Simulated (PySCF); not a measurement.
Structure from NMR data

The spectra below were simulated for a compound C7H11F3O.

$^{1}$H NMR (400 MHz, computed): δ 1.47 (m, 2H), 1.25 (d, 6H), 0.86 (sept, 1H), 0.63 (m, 2H).

$^{13}$C{$^{1}$H} NMR (computed): δ 131.0 (C), 70.6 (C), 41.5 (CH), 20.4 (CH3, 2C), 15.0 (CH2, 2C).

PySCF 2.14 calculation with GFN2-xTB geometry and σ from GIAO-PBE0/pcSseg-1; single conformer, no relativistic terms, in vacuum, fast rotation and ring inversion assumed for equivalent nuclei.

References, each an isolated molecule treated in the same way: TMS for $^{1}$H (σref 31.72) and $^{13}$C (σref 186.93).

Q: Which of these isomers gave the spectra?
A. C=C(OC(F)(F)F)C(C)(C)C
B. CC(C)(C)OCC(F)=C(F)F
C. CC(C)C1(OC(F)(F)F)CC1

A: C. 

- The formula gives 1 degree of unsaturation (1 ring in the answer).
- 5 carbon signals for 7 carbons: some carbons are equivalent by symmetry or fast rotation.
- Carbon types of the structure: 2 × C, 1 × CH, 2 × CH2, 2 × CH3, which accounts for all hydrogens.
- δC 131.0: CF3 carbon; 4 electronegative neighbours deshield it.
- δC 70.6, 15.0: three-membered-ring carbon.
- δC 20.4: methyl carbon; aliphatic region, no heteroatom directly attached.
- δH 1.47, 0.63: hydrogen on a three-membered-ring carbon; cyclopropane-type protons are shielded by the ring.
- δH 1.25: hydrogen on a methyl carbon; far from electronegative atoms and π systems.

The others: CC(C)(C)OCC(F)=C(F)F would give 2 signals for carbon-bound and other non-exchanging H, not 4; C=C(OC(F)(F)F)C(C)(C)C would give 3 signals for carbon-bound and other non-exchanging H, not 4.

Splittings by $^{19}$F in the carbon and heteronuclear signals aren't shown, as no couplings were computed. Shifts are as computed. Against solution values, carbons near 30 ppm lie about +3 ppm off and those near 130 ppm about +5 ppm. Of 1211 compounds with measured shifts, 218 miss one by over three times the rms of a fit or turn the order of signals round; such compounds aren't used in these exercises. Multiplicities follow the n + 1 count of equivalent neighbours, as no J values were calculated; m marks all less simple cases, F and P coupling included.

Run times: 3 timed runs behind this (PBE0/pcSseg-1 NMR shielding; inputs of 22 atoms) needed 48 to 70 s of wall time each, on one thread of Arm Neoverse V1 (where recorded). Some hosts were shared, so the times are rough.
